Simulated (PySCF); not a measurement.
## How good is the calculation?

Numbering as in the mapped SMILES `[CH3:1][CH2:2][O:3][C:4](=[O:5])[c:6]1[cH:7][cH:8][cH:9][cH:10][cH:11]1`; H(Xn) means a hydrogen on atom n.

How the numbers were obtained: GIAO PBE0/pcSseg-1 shieldings, GFN2-xTB geometry, in PySCF (equivalent nuclei averaged, a single conformation, no solvent model, relativity neglected).

Reference values: measured (solution, CH3CN, 313 K; J.-C. Zhuo, Molecules 4 (1999) 320).
| atoms | quantity | reference | computed | computed, scaled |
| --- | --- | --- | --- | --- |
| O5 | δ ¹⁷O vs H2O (external) | 337.0 | – | 331.6 |
| O3 | δ ¹⁷O vs H2O (external) | 157.4 | – | 147.0 |

Reference values: measured (solution, not stated per compound (mostly CDCl3 or CCl4); Pretsch, Buehlmann, Badertscher, Structure Determination of Organic Compounds, 4th ed. (2009)).
```json
{"atoms": "C2", "quantity": "δ ¹³C", "reference": "60.8", "computed": "63.2", "computed, scaled": "59.4"}
{"atoms": "C1", "quantity": "δ ¹³C", "reference": "14.4", "computed": "16.7", "computed, scaled": "14.1"}
{"atoms": "H(C2)", "quantity": "δ ¹H", "reference": "4.37", "computed": "4.70", "computed, scaled": "4.52"}
{"atoms": "H(C1)", "quantity": "δ ¹H", "reference": "1.38", "computed": "1.41", "computed, scaled": "1.42"}
```

Computed shifts are σ(ref) − σ with the named reference compound (TMS for H and C) calculated as an isolated molecule at the same level. The measured values may be among those fitted. Scaled to experiment by linear calibration (H and C: mostly CDCl3 data, vs TMS): ¹³C: δ = 179.97 − 0.974σ (rms 2.1 ppm, 958 shifts, 2.3 ppm with the 13 outliers that the fit left out); ¹H: δ = 30.01 − 0.943σ (rms 0.17 ppm, 504 shifts, 0.18 ppm with the 4 outliers that the fit left out); ¹⁷O: δ = 266.70 − 0.911σ (rms 10.7 ppm, 155 shifts, 12.2 ppm with the 3 outliers that the fit left out vs liquid water, solution or neat liquid). A few per cent of atoms miss by over 2 rms, more outside the fitted compound classes.

**Question.** How far are the unscaled ¹³C shifts from the references?

**Answer.** Mean signed difference +2.35 ppm, mean absolute 2.35 ppm over 2 comparisons; the largest is +2.4 ppm at C2 (sp3 CH2 bonded to O).

**Question.** How far are the unscaled ¹H shifts from the references?

**Answer.** Mean signed difference +0.18 ppm, mean absolute 0.18 ppm over 2 comparisons; the largest is +0.33 ppm at H(C2) (hydrogen on an sp3 CH2 bonded to O).

The protons averaged at δ 4.70 differ by 1.2 ppm in this conformer, so that average is uncertain.

Timing: the PBE0/pcSseg-1 NMR shielding run behind this (21 atoms in its input) needed 89 s (wall time) on one thread (processor not recorded).
